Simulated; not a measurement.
PBE against PBE0 for [digermane]+. Each level is taken at its own relaxed geometries (where no basis is named, def2-TZVP; DFT functionals carry a dispersion term only where D3 is named).

The structure compared is the lowest at PBE0 among those that both levels reach and that pass the checks made (modes over 15 cm⁻¹, clear bonding, no singlet with degenerate open orbitals and, where defined, T1 under 0.022 for singlets or 0.03 for open shells and <S²> within 0.1 of the pure value). Its geometry at PBE0:

```xyz
8

Ge    -1.3924     0.1382    -0.0168
Ge     1.3924    -0.1381     0.0168
H     -1.6787    -0.9087    -1.0872
H     -1.4370     1.6097    -0.4117
H     -1.6418    -0.2290     1.4414
H      1.4370    -1.6091     0.4139
H      1.6788     0.9103     1.0856
H      1.6416     0.2269    -1.4420
```
Charge +1, spin multiplicity 2.

| quantity | PBE | r2SCAN | PBE0 | PBE − PBE0 |
|---|---|---|---|---|
| mean Ge–Ge bond of the doublet (Å) | 2.817 | 2.779 | 2.799 | +0.019 |
| mean Ge–H bond of the doublet (Å) | 1.535 | 1.521 | 1.524 | +0.011 |
| highest mode of the doublet (cm⁻¹) | 2169 | 2238 | 2241 | -72 |
| harmonic zero-point energy of the doublet (kcal/mol) | 26.64 | 27.66 | 27.70 | -1.07 |

Open shells are unrestricted. Only some starts were tried; other isomers or loose complexes may lie lower. Multiplicity 4 is left out (loose pieces at PBE0). Modes are matched by rank, not by symmetry. The multiplicity alone is fixed; the levels may sit in different spatial states. 

PBE0 is itself an approximate functional, so these are differences between two approximations. Differences are taken before rounding.
Like structures have the same bonds, angles within 12° and torsions within 30°; open shells and d-metal species must also agree within 0.045 Å and 12 % in the top mode, and such a diatomic may not be both longer by over 0.015 Å and stiffer by over 3 % at one level, to screen out the grossest mismatches of electronic state.
Bonds are judged by distance (1.2 times the sum of covalent radii, 1.32 for bridging hydrogen, 1.5 where pieces are held stiffly; atoms across a flat four-ring of two O, N, S or halogen bridges, and doubly bridged s-block atoms, are not joined).
